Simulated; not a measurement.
Correlation energies from several functionals, in hartree. Species: Lr+ [Rn] 5f14 7s2; Rb+ [Kr]; Hs+ [Rn] 5f14 6d5 7s2; As [Ar] 3d10 4s2 4p3; Li2+ 1s1. Calculated with a radial shooting solver on a logarithmic mesh with Libxc functionals: non-relativistic Kohn-Sham, r2SCAN, spin-polarised, spherical densities, point nucleus; meta-GGA in the generalised Kohn-Sham scheme. Every spin shell is full or empty, so the densities are truly spherical. Functionals are evaluated on that one density, not self-consistently.

[
 {"functional": "PW92", "Lr+": "-11.049", "Rb+": "-3.3273", "Hs+": "-11.619", "As": "-2.9280", "Li2+": "-0.034201"},
 {"functional": "VWN5", "Lr+": "-11.092", "Rb+": "-3.3422", "Hs+": "-11.664", "As": "-2.9421", "Li2+": "-0.034136"},
 {"functional": "PZ", "Lr+": "-11.064", "Rb+": "-3.3253", "Hs+": "-11.629", "As": "-2.9223", "Li2+": "-0.034326"},
 {"functional": "Chachiyo", "Lr+": "-10.939", "Rb+": "-3.2797", "Hs+": "-11.500", "As": "-2.8829", "Li2+": "-0.033857"},
 {"functional": "PBE", "Lr+": "-6.6585", "Rb+": "-1.7938", "Hs+": "-7.0242", "As": "-1.5601", "Li2+": "-0.0062186"},
 {"functional": "PBEsol", "Lr+": "-7.4090", "Rb+": "-2.0467", "Hs+": "-7.8104", "As": "-1.7862", "Li2+": "-0.0086245"},
 {"functional": "P86", "Lr+": "-7.4539", "Rb+": "-2.0390", "Hs+": "-7.8586", "As": "-1.7743", "Li2+": "0.0043580"},
 {"functional": "OP (B88)", "Lr+": "-5.5958", "Rb+": "-1.7164", "Hs+": "-5.8499", "As": "-1.4968", "Li2+": "0"},
 {"functional": "TPSS", "Lr+": "-6.6560", "Rb+": "-1.7973", "Hs+": "-7.0178", "As": "-1.5628", "Li2+": "0"},
 {"functional": "revTPSS", "Lr+": "-6.7042", "Rb+": "-1.8234", "Hs+": "-7.0669", "As": "-1.5879", "Li2+": "0"},
 {"functional": "r2SCAN", "Lr+": "-6.7312", "Rb+": "-1.7974", "Hs+": "-7.0890", "As": "-1.5794", "Li2+": "0"},
 {"functional": "B95", "Lr+": "-8.3360", "Rb+": "-2.1585", "Hs+": "-8.7946", "As": "-1.8599", "Li2+": "0"},
 {"functional": "Tao-Mo", "Lr+": "-6.5401", "Rb+": "-1.7153", "Hs+": "-6.9000", "As": "-1.4880", "Li2+": "0"}
]

Timing: 5 timed runs behind this needed 0.1 to 0.54 s of wall time each (median 0.28 s), on one thread (processor not recorded).
